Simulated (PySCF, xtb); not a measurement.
C3H2O, SMILES C=C=C=O.

Harmonic wavenumbers (cm⁻¹) from xtb with GFN2-xTB at its own minimum, in rising order: 171, 220, 386, 596, 913, 974, 1026, 1410, 1775, 2314, 3000, 3059.

Task: What does PBE-D3(BJ)/def2-SVP in PySCF give at its own minimum? (Estimate from the structure and the level; the computed values follow.)

Result: 132, 258, 461, 674, 927, 966, 1012, 1407, 1746, 2236, 3000, 3083. Paired by order, the mean absolute difference is 33 cm⁻¹ and the zero-point energies are 22.7 and 22.7 kcal/mol.
